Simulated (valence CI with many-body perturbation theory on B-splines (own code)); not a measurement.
# Cn30+: calculated level list

Calculated by configuration interaction combined with many-body perturbation theory (CI+MBPT): four valence electrons over a frozen Dirac-Fock core [Xe] 4f14 5d10, a basis of 7 s, 7 p, 7 d, 7 f, 4 g, 2 h functions for each j, with the one-electron correlation potential Σ1 (screened to all orders), the two-electron term Σ2, the three-electron term Σ3, Breit, model QED; selected single and double excitations, second order for the rest, scaled by the run's own slope (own B-spline code, finite nucleus).

The last digits are not significant, and no measured levels were compared; by estimate large intervals hold to a few tenths of a per cent, small ones and those within an open d or f shell to about a per cent. The start configuration was taken from a lighter ion of the sequence.

Levels 136 to 180 of 193, with energies above the lowest level, (5f5/2^4) J=4. "Leading %" is the weight of the configuration and term that name the level; weights of strongly mixed levels are sums over their largest components and can fall short. In the jj column 3d3/2^4 stands for four electrons in 3d with j = 3/2.

| No. | Configuration | Term | J | E (cm⁻¹) | Leading % | Leading jj | Second component |
| --- | --- | --- | --- | --- | --- | --- | --- |
| 136 | 5f³6s | ¹P° | 1 | 244340 | 25 | 5f5/2 5f7/2^2 6s (98 %) | 22 % 5f³6s ³P° |
| 137 | 5f³6s | ³I° | 7 | 244860 | 83 | 5f5/2 5f7/2^2 6s (99 %) | 9 % 5f³6s ¹K° |
| 138 | 5f⁴ | ¹I | 6 | 246550 | 42 | 5f5/2 5f7/2^3 (60 %) | 36 % 5f⁴ ³H |
| 139 | 5f⁴ | ¹G | 4 | 246630 | 25 | 5f5/2 5f7/2^3 (42 %) | 17 % 5f²6s² ³F |
| 140 | 5f⁴ | ³F | 3 | 247110 | 37 | 5f5/2 5f7/2^3 (81 %) | 27 % 5f⁴ ³G |
| 141 | 5f³6s | ³L° | 9 | 247430 | 100 | 5f5/2 5f7/2^2 6s (100 %) |  |
| 142 | 5f³6s | ⁵D° | 2 | 247660 | 35 | 5f5/2 5f7/2^2 6s (97 %) | 33 % 5f³6s ³D° |
| 143 | 5f²6s² | ³H | 5 | 248730 | 42 | 5f5/2 5f7/2^3 (50 %) | 31 % 5f⁴ ³G |
| 144 | 5f³6s | ³G° | 5 | 250780 | 36 | 5f5/2 5f7/2^2 6s (98 %) | 32 % 5f³6s ³I° |
| 145 | 5f³6s | ¹I° | 6 | 253180 | 64 | 5f5/2 5f7/2^2 6s (95 %) | 19 % 5f³6s ³I° |
| 146 | 5f⁴ | ³K | 8 | 253590 | 49 | 5f5/2 5f7/2^3 (97 %) | 46 % 5f⁴ ¹L |
| 147 | 5f²6s² | ³F | 3 | 254380 | 63 | 5f5/2 5f7/2 6s^2 (63 %) | 14 % 5f⁴ ³F |
| 148 | 5f⁴ | ¹G | 4 | 254800 | 20 | 5f5/2 5f7/2 6s^2 (35 %) | 19 % 5f²6s² ¹G |
| 149 | 5f³6s | ³F° | 3 | 255880 | 40 | 5f5/2 5f7/2^2 6s (96 %) | 21 % 5f³6s ⁵D° |
| 150 | 5f³6s | ³D° | 1 | 256080 | 75 | 5f5/2 5f7/2^2 6s (94 %) | 12 % 5f³6s ³P° |
| 151 | 5f³6s | ¹L° | 8 | 256780 | 58 | 5f5/2 5f7/2^2 6s (96 %) | 38 % 5f³6s ³L° |
| 152 | 5f⁴ | ³I | 7 | 259250 | 60 | 5f5/2 5f7/2^3 (97 %) | 28 % 5f⁴ ³K |
| 153 | 5f³6s | ³D° | 2 | 259820 | 41 | 5f5/2 5f7/2^2 6s (94 %) | 41 % 5f³6s ³F° |
| 154 | 5f³6s | ³F° | 4 | 262860 | 38 | 5f5/2 5f7/2^2 6s (70 %) | 33 % 5f³6s ³G° |
| 155 | 5f⁴ | ³F | 2 | 264380 | 31 | 5f5/2 5f7/2^3 (43 %) | 25 % 5f²6s² ³P |
| 156 | 5f⁴ | ³D | 1 | 265990 | 41 | 5f5/2 5f7/2^3 (68 %) | 24 % 5f⁴ ³P |
| 157 | 5f⁴ | ³P | 2 | 267500 | 41 | 5f5/2^2 5f7/2^2 (47 %) | 23 % 5f⁴ ¹D |
| 158 | 5f²6s² | ¹I | 6 | 269870 | 53 | 5f5/2 5f7/2 6s^2 (76 %) | 28 % 5f²6s² ³H |
| 159 | 5f³6s | ³G° | 5 | 270520 | 75 | 5f5/2 5f7/2^2 6s (83 %) | 10 % 5f³6s ¹H° |
| 160 | 5f⁴ | ³H | 4 | 271560 | 50 | 5f5/2 5f7/2^3 (50 %) | 25 % 5f⁴ ³F |
| 161 | 5f³6s | ³D° | 3 | 271850 | 33 | 5f5/2 5f7/2^2 6s (84 %) | 30 % 5f³6s ³G° |
| 162 | 5f⁴ | ¹F | 3 | 272230 | 53 | 5f5/2 5f7/2^3 (92 %) | 27 % 5f⁴ ³D |
| 163 | 5f⁴ | ³K | 8 | 272380 | 48 | 5f7/2^4 (94 %) | 19 % 5f⁴ ¹L |
| 164 | 5f⁴ | ³G | 5 | 273950 | 40 | 5f5/2 5f7/2^3 (78 %) | 23 % 5f⁴ ³H |
| 165 | 5f³6s | ³G° | 4 | 276250 | 44 | 5f5/2 5f7/2^2 6s (88 %) | 34 % 5f³6s ³F° |
| 166 | 5f³6s | ³K° | 8 | 282390 | 53 | 5f7/2^3 6s (84 %) | 26 % 5f³6s ⁵I° |
| 167 | 5f³6s | ¹G° | 4 | 282970 | 56 | 5f5/2 5f7/2^2 6s (85 %) | 23 % 5f³6s ³F° |
| 168 | 5f⁴ | ³P | 0 | 283250 | 61 | 5f5/2 5f7/2^3 (61 %) | 34 % 5f⁴ ¹S |
| 169 | 5f⁴ | ³F | 2 | 284700 | 27 | 5f5/2 5f7/2 6s^2 (43 %) | 17 % 5f²6s² ³P |
| 170 | 5f³6s | ¹F° | 3 | 285940 | 39 | 5f5/2 5f7/2^2 6s (88 %) | 28 % 5f³6s ³G° |
| 171 | 5f²6s² | ³P | 1 | 286160 | 62 | 5f5/2 5f7/2 6s^2 (62 %) | 20 % 5f⁴ ³D |
| 172 | 5f⁴ | ¹H | 5 | 292820 | 36 | 5f7/2^4 (72 %) | 30 % 5f⁴ ³G |
| 173 | 5f⁴ | ¹D | 2 | 293330 | 30 | 5f7/2^4 (93 %) | 22 % 5f⁴ ³D |
| 174 | 5f³6s | ³I° | 7 | 295590 | 39 | 5f7/2^3 6s (95 %) | 30 % 5f³6s ¹K° |
| 175 | 5f³6s | ³G° | 5 | 295640 | 50 | 5f7/2^3 6s (85 %) | 17 % 5f³6s ⁵F° |
| 176 | 5f⁴ | ¹G | 4 | 296240 | 57 | 5f5/2 5f7/2^3 (47 %) | 23 % 5f⁴ ³F |
| 177 | 5f³6s | ³H° | 6 | 303190 | 53 | 5f7/2^3 6s (92 %) | 25 % 5f³6s ⁵G° |
| 178 | 5f⁴ | ³F | 3 | 303800 | 67 | 5f5/2 5f7/2^3 (91 %) | 13 % 5f⁴ ³D |
| 179 | 5f⁴ | ¹I | 6 | 304480 | 43 | 5f5/2 5f7/2^3 (45 %) | 28 % 5f²6s² ³H |
| 180 | 5f³6s | ¹G° | 4 | 305940 | 34 | 5f7/2^3 6s (91 %) | 28 % 5f³6s ³F° |

Where two levels of one J and parity lie close, their mixing, g and order are uncertain.

The calculation behind this took 4.1 min (wall time) on one thread of Intel Xeon at 2.3 GHz. The host was shared, so the time is rough.
